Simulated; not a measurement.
The numbers below are computed, except where a source is named.
Kinetic energies: the exact non-interacting value of the Kohn-Sham orbitals and orbital-free approximations, in hartree. Species: Xe [Xe]; Rf4+ [Rn] 5f14. Level of theory: non-relativistic Kohn-Sham, exchange-only LDA, spin-polarised, spherical densities, point nucleus (a radial shooting solver on a logarithmic mesh with Libxc functionals). Every spin shell is full or empty, so the densities are truly spherical. Functionals are evaluated on that one density, not self-consistently.

| functional | Xe | Rf4+ |
|---|---|---|
| exact | 7223.66 | 34316.3 |
| Thomas-Fermi | 6848.7 | 32865 |
| von Weizsacker | 2924.4 | 11113 |
| TF + vW | 9773.1 | 43978 |
| TF + vW/9 | 7173.6 | 34100 |
| TF + vW/5 | 7433.6 | 35087 |
| LC94 | 7227.2 | 34330 |
| APBEK | 7230.7 | 34335 |
| revAPBEK | 7243.0 | 34376 |
| Perdew 92 | 7174.3 | 34102 |
| Thakkar | 7179.0 | 34027 |
| Pearson | 7157.8 | 34057 |
| LKT | 8566.0 | 39265 |
| PG1 | 8276.3 | 38164 |
| DePristo-Kress | 7214.7 | 34249 |
| Ernzerhof | 7192.7 | 34162 |

Timing: of two timed runs behind this, the shorter took 0.16 s of wall time and the longer 0.24 s, on one thread (processor not recorded).
